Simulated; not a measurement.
# Relaxing a trial structure of C2H4OZn

The starting geometry of this gas-phase singlet was optimised with GFN2-xTB.

```yaml
atoms:
  - { symbol: C, position_ang: [-1.1093, 1.2128, 0.7364] }
  - { symbol: C, position_ang: [-0.8569, 2.2123, -0.3474] }
  - { symbol: O, position_ang: [-1.7472, 2.7404, -1.0213] }
  - { symbol: Zn, position_ang: [-2.7408, 2.1012, -2.7619] }
  - { symbol: H, position_ang: [-0.6274, 1.5384, 1.6574] }
  - { symbol: H, position_ang: [-2.1779, 1.1004, 0.9055] }
  - { symbol: H, position_ang: [-0.6838, 0.2454, 0.4662] }
  - { symbol: H, position_ang: [0.1994, 2.4112, -0.5743] }
```

Task: Predict what it relaxes into with B3LYP-D3(BJ)/def2-SVP.

Result: It loosens into C2H4O + Zn, which stay close as a complex. Contacts that open: O3–Zn4 (2.10 → 2.92 Å).

The energy falls by 0.33 eV over 28 steps:

```json
{"step": "1", "E − E(last) (eV)": "0.331"}
{"step": "4", "E − E(last) (eV)": "0.060"}
{"step": "7", "E − E(last) (eV)": "0.030"}
{"step": "10", "E − E(last) (eV)": "0.014"}
{"step": "13", "E − E(last) (eV)": "0.006"}
{"step": "16", "E − E(last) (eV)": "0.002"}
{"step": "19", "E − E(last) (eV)": "0.000"}
{"step": "22", "E − E(last) (eV)": "0.000"}
{"step": "25", "E − E(last) (eV)": "0.000"}
{"step": "28", "E − E(last) (eV)": "0.000"}
```

Final geometry (Å):

```
atom    x (Å)   y (Å)    z (Å)
   C  -1.1416  1.1889   0.5361
   C  -0.5404  2.2939  -0.2868
   O  -1.0485  2.7858  -1.2645
  Zn  -3.6492  1.8958  -2.2599
   H  -1.2539  1.5247   1.5812
   H  -2.1157  0.8876   0.1277
   H  -0.4537  0.3262   0.5547
   H   0.4590  2.6591   0.0721
```

The end wasn't checked by frequencies. Run with an electronic-structure code, 41 s on 2 threads of Arm Neoverse V2 (shared host).
